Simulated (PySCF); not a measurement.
Which determinant of AtBr lies lowest?

Unrestricted PBE0; basis At cc-pVTZ-PP with ECP60, Br cc-pVTZ-PP with ECP10; scalar-relativistic core potentials; PySCF 2.14. Outer shells of the fragments: At 5d10 6s2 6p5; Br 3d10 4s2 4p5.

Followed along the bond (rough minima from three points):

```tsv
2Ms+1	unpaired	⟨S²⟩ at the start	R at minimum (Å)	Te (eV)
1	none	0.00	2.57	0.00
3	σ ↑, π ↑	2.01	none in the scan	≤ 1.34
```

Solutions found at the starting distance of 2.540 Å, counted from the lowest of them; the search is not exhaustive and high or unbound solutions are not listed, so other states can lie among these:

```json
{"2Ms+1": "1", "unpaired": "none", "term": "¹Σ⁺", "E (eV)": "0.00", "⟨S²⟩": "0.00", "⟨Lz²⟩": "0.00", "μ (D)": "-1.23"}
{"2Ms+1": "3", "unpaired": "σ ↑, π ↑", "term": "³Π", "E (eV)": "1.76", "⟨S²⟩": "2.01", "⟨Lz²⟩": "1.01", "μ (D)": "-1.37"}
{"2Ms+1": "1", "unpaired": "σ ↑, π ↓", "term": "mixed", "E (eV)": "1.98", "⟨S²⟩": "1.01", "⟨Lz²⟩": "1.01", "μ (D)": "-1.29"}
{"2Ms+1": "3", "unpaired": "π ↑↑", "term": "³Σ⁻", "E (eV)": "4.36", "⟨S²⟩": "2.01", "⟨Lz²⟩": "0.00", "μ (D)": "-1.14"}
{"2Ms+1": "1", "unpaired": "π ↑↓", "term": "mixed", "E (eV)": "4.58", "⟨S²⟩": "1.01", "⟨Lz²⟩": "2.02", "μ (D)": "-1.04"}
{"2Ms+1": "3", "unpaired": "σ ↑↑", "term": "³Σ⁺", "E (eV)": "4.78", "⟨S²⟩": "2.01", "⟨Lz²⟩": "0.00", "μ (D)": "0.70"}
{"2Ms+1": "1", "unpaired": "none", "term": "mixed", "E (eV)": "5.29", "⟨S²⟩": "0.00", "⟨Lz²⟩": "2.01", "μ (D)": "-0.86"}
{"2Ms+1": "3", "unpaired": "π ↑↑", "term": "mixed", "E (eV)": "5.88", "⟨S²⟩": "2.01", "⟨Lz²⟩": "2.02", "μ (D)": "1.06"}
```

A term symbol is given only where ⟨S²⟩ and ⟨Lz²⟩ are close to those of a pure state; real π, δ and φ orbitals otherwise mix terms. A positive dipole means At(−)Br(+).

Spin–orbit coupling is left out, which matters for elements this heavy, above all for dissociation energies. Counting both spins, an empty level lies below a filled one in some of these solutions, because spin and occupation are held.

Time and hardware: the PySCF run behind this (2 atoms in its input) took 10 s of wall time on 4 threads of Arm Neoverse V1. The host was shared with other jobs, which can slow a run.
